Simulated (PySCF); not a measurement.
Dipole moment and polarisability of CF3C(O)SEt

Species: CF3C(O)SEt, C4H5F3OS.
Structure used (GFN2-xTB), in Å, numbered top down from 1:
```
atom  x, y, z in Å
C1    -2.1702   -0.4372   -0.2245
C2    -1.3795    0.8539   -0.2823
S3     0.2905    0.5884   -0.9824
C4     1.1014    0.0192    0.4430
O5     0.6041   -0.1011    1.5282
C6     2.5834   -0.3068    0.1576
F7     3.1785   -0.8579    1.2122
F8     3.2721    0.7975   -0.1624
F9     2.7114   -1.1590   -0.8679
H10   -1.6899   -1.1485    0.4430
H11   -2.2562   -0.8822   -1.2129
H12   -3.1688   -0.2307    0.1537
H13   -1.8468    1.5867   -0.9378
H14   -1.2307    1.2773    0.7105
```

Level: B3LYP/def2-SVPD (PySCF), static field, nuclei fixed, core orbitals frozen in the response. The polarisability tensor in these axes (au):

```
x   90.23 -3.75  4.08
y   -3.75 62.90 -5.01
z    4.08 -5.01 74.23
```

Q: Diagonalise the tensor; give its mean and Δα, where Δα² is half the sum of the squared differences of the eigenvalues.

A: Principal values 60.85, 74.48 and 92.03 au; mean 75.79 au = 11.23 Å³ = 12.50 × 10⁻⁴⁰ C²·m²/J; Δα = 27.07 au (36 % of the mean).

Q: What is the dipole moment, and where does it point?

A: (-2.97, 0.86, -1.31) D, 3.36 D in size, pointing from the negative to the positive side. Measured along this direction, the outermost atoms are F7 at the negative end and H12 at the positive end.

Q: Give the principal axes and the span of the nuclei along them.

A: Largest value along (0.95, -0.17, 0.26), where the nuclei span 6.41 Å; middle along (-0.30, -0.29, 0.91), 2.63 Å; least along (0.07, 0.94, 0.33), 2.74 Å. 

Q: Estimate the molar refractivity from the static electronic polarisability.

A: Lorentz–Lorenz: R = (4π/3)N_A α = 2.5225 cm³/(mol·Å³) × 11.23 Å³ = 28.3 cm³/mol, in the limit of long wavelengths.

Q: Sum over states: ᾱ = Σ f/ω², ω in Eh. What share falls to these 8 lowest TDDFT singlets (eV, f)? 4.58, 0.0001; 5.36, 0.0970; 6.21, 0.0006; 6.66, 0.0007; 7.04, 0.0584; 7.34, 0.0363; 7.47, 0.0011; 7.63, 0.0058.

A: They add up to 3.99 au, 5.3 % of the 75.79 au; the largest single term is 2.50 au, from the state at 5.36 eV. Terms in order: 0.00, 2.50, 0.01, 0.01, 0.87, 0.50, 0.01, 0.07 au. Higher excitations give the rest. The strengths listed sum to 0.200.

Q: Find the Langevin capture rate constant for H3+ (3.023 u) meeting this molecule (158.001 u), k = 2.342 × 10⁻⁹ cm³/s × √(α in Å³ / reduced mass in u).

A: The reduced mass is 2.97 u, so k = 4.56 × 10⁻⁹ cm³/s. The formula leaves out the permanent dipole, which adds to the capture rate.

Isolated species at its GFN2-xTB geometry (one conformer only).

The run behind these numbers computed excited states as well. Hardware: x86-64 server, one thread (shared host). Cost: 36 s of wall time.
